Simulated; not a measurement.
Np III, 91 electrons, occupied as [Rn] 5f4 7s1 (not the ground configuration).

All-electron calculation, scalar-relativistic Kohn-Sham, PBE, spin-polarised, spherical densities, point nucleus; open shells are filled with parallel spins first (spin-orbit coupling, left out, can overturn this in heavy ions). Program: a radial shooting solver on a logarithmic mesh with Libxc functionals.

Energy parts (eV):
| part | energy |
|---|---|
| total | -782783.13 |
| kinetic | 926298.54 |
| electron-nucleus | -1985345.54 |
| Hartree | 289348.89 |
| exchange-correlation | -13085.03 |

Orbitals (lengths in bohr, moments of r in powers of bohr; <r^-3> diverges for s and p1/2):
| orbital | occ. | eigenvalue (eV) | <r^-3> | <r^2> | <r> |
|---|---|---|---|---|---|
| 1s up | 1 | -119244.9 | - | 0.0002532 | 0.01341 |
| 1s down | 1 | -119244.9 | - | 0.0002532 | 0.01341 |
| 2s up | 1 | -22400.73 | - | 0.003780 | 0.05633 |
| 2s down | 1 | -22400.72 | - | 0.003780 | 0.05633 |
| 2p up | 3 | -18526.47 | 49780 | 0.003405 | 0.05269 |
| 2p down | 3 | -18526.46 | 49780 | 0.003405 | 0.05269 |
| 3s up | 1 | -5687.972 | - | 0.02422 | 0.1454 |
| 3s down | 1 | -5687.586 | - | 0.02422 | 0.1454 |
| 3p up | 3 | -4616.094 | 12130 | 0.02611 | 0.1500 |
| 3p down | 3 | -4615.690 | 12130 | 0.02611 | 0.1500 |
| 3d up | 5 | -3705.610 | 1333 | 0.02177 | 0.1365 |
| 3d down | 5 | -3705.297 | 1333 | 0.02176 | 0.1365 |
| 4s up | 1 | -1470.892 | - | 0.1116 | 0.3145 |
| 4s down | 1 | -1470.634 | - | 0.1116 | 0.3145 |
| 4p up | 3 | -1121.121 | 3207 | 0.1307 | 0.3394 |
| 4p down | 3 | -1120.907 | 3206 | 0.1307 | 0.3394 |
| 4d up | 5 | -775.7143 | 322.0 | 0.1425 | 0.3520 |
| 4d down | 5 | -775.4791 | 321.9 | 0.1425 | 0.3520 |
| 4f up | 7 | -411.6051 | 72.27 | 0.1411 | 0.3474 |
| 4f down | 7 | -411.2301 | 72.26 | 0.1410 | 0.3473 |
| 5s up | 1 | -341.2304 | - | 0.4766 | 0.6531 |
| 5s down | 1 | -339.9539 | - | 0.4749 | 0.6520 |
| 5p up | 3 | -232.8153 | 764.8 | 0.6083 | 0.7364 |
| 5p down | 3 | -231.0958 | 770.4 | 0.6054 | 0.7346 |
| 5d up | 5 | -120.3602 | 62.74 | 0.8452 | 0.8629 |
| 5d down | 5 | -118.1704 | 63.38 | 0.8407 | 0.8604 |
| 6s up | 1 | -65.8303 | - | 2.281 | 1.430 |
| 6s down | 1 | -63.4506 | - | 2.305 | 1.437 |
| 6p up | 3 | -39.4886 | 126.9 | 3.450 | 1.754 |
| 6p down | 3 | -37.5293 | 123.1 | 3.504 | 1.767 |
| 5f up | 4 | -19.9917 | 6.358 | 2.247 | 1.358 |
| 5f down | 0 | -17.6227 | 6.276 | 2.336 | 1.380 |
| 7s up | 1 | -16.4424 | - | 12.76 | 3.388 |
| 7s down | 0 | -15.0864 | - | 12.81 | 3.395 |

The highest occupied level is 7s up at -16.442 eV. The configuration is held as typed, so some empty levels lie below it. Spin moment in Bohr magnetons: 5. Summed over all electrons, <r^2> = 65.08 bohr^2, which gives a Langevin (diamagnetic) susceptibility term of -51.5 x 10^-6 cm^3/mol. The density falls to 0.001 e/bohr^3 at r = 4.34 bohr.

Cost: the run behind this needed 0.35 s (wall time) on one thread (processor not recorded).
